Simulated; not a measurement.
Reactions of C$_{2}$H$_{6}$ClFGeSe, SMILES `C[Se][Ge]([CH3])([F])[Cl]`.

Calculated with an electronic-structure code (gas phase, PBE0-D4/def2-TZVP geometries, no zero-point term in ΔE). CBS: MP2 limit from def2 TZ/QZ plus the TZ coupled-cluster correction, frozen cores. This one scheme is used for every species. DFT in def2-TZVPP. For Ge, Se outer-core shells are correlated without core-valence functions, which leaves a few kJ/mol of doubt a bond. Scalar relativity is left out up to krypton. One conformer a species, not always the lowest.

```csv
reaction,CCSD(T)/CBS(def2) (kcal/mol)
`C[Se][Ge]([CH3])([F])[Cl]` + `C=N` → `C[Se]C=N` + `[CH3][GeH]([F])[Cl]`,20.2
`C[Se][Ge]([CH3])([F])[Cl]` + `[CH3][GeH3]` → `[CH3][GeH2][Se]C` + `[CH3][GeH]([F])[Cl]`,0.9
`C[Se][Ge]([CH3])([F])[Cl]` + GeH₄ → `C[Se][GeH3]` + `[CH3][GeH]([F])[Cl]`,2.4
`C[Se][Ge]([CH3])([F])[Cl]` + `[CH3][AlH2]` → `[CH3][AlH][Se]C` + `[CH3][GeH]([F])[Cl]`,?
```

**Question.** Fill in the missing values. (An estimate is asked.)

**Answer.** Computed: `C[Se][Ge]([CH3])([F])[Cl]` + `[CH3][AlH2]` → `[CH3][AlH][Se]C` + `[CH3][GeH]([F])[Cl]`: -15.0 kcal/mol.

Largest T1 diagnostic: 0.012, for `C=N`.

Wall-clock times of runs on species here: PBE0-D4/def2-TZVP vibrational analysis (9 runs), 11 s to 7.1 min each. They ran on 2 to 4 threads of Arm Neoverse V1 or Arm Neoverse V2 (where recorded). Some shared hosts; development build.
